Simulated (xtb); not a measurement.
C3H2N, charge -1, singlet, at a GFN2-xTB geometry; xtb with GFN2-xTB.

Starting point, a job that works:

Input for xtb:
```
$ xtb mol.xyz --gfn 2 --chrg -1 --uhf 0 --json

# file mol.xyz
6

C     -0.12059477    -1.69585943     0.00866156
C      0.47895936    -0.51486817     0.00668191
C     -0.03651961     0.73711114    -0.00446379
H     -1.21576023    -1.89347303     0.00117367
H      0.46167312    -2.62351069     0.01849443
N     -0.16814039     1.90838321    -0.01213517
```

It converges to -10.42921 Eh.

Edit:
```diff
-$ xtb mol.xyz --gfn 2 --chrg -1 --uhf 0 --json
+$ xtb mol.xyz --gfn 2 --chrg -1 --uhf 0 --gnf2 --json
```

### Question
Predict the outcome of the edited job.

### Answer
An option is misspelt. The program ignores the option; the run is otherwise unchanged.

Edit:
```diff
-$ xtb mol.xyz --gfn 2 --chrg -1 --uhf 0 --json
+$ xtb mol.xyz --gfn 3 --chrg -1 --uhf 0 --json
```

### Question
What happens when this is run?

### Answer
--gfn 3 names no method. The program accepts it and gives the same energy as the correct input, -10.42921 Eh, so here the slip does no harm.

Edit:
```diff
-H     -1.21576023    -1.89347303     0.00117367
+Hh    -1.21576023   -1.89347303    0.00117367
```

### Question
Predict the outcome of the edited job.

### Answer
The element symbol of atom 4 was typed as Hh. The program stops before any SCF cycle: `-1- Error: Cannot map symbol to atomic number`.

Edit:
```diff
 6
-
```

### Question
What happens when this is run?

### Answer
The XYZ file lacks its comment line. The program stops before any SCF cycle: `-1- Error: Atom number missmatch in xyz file`.
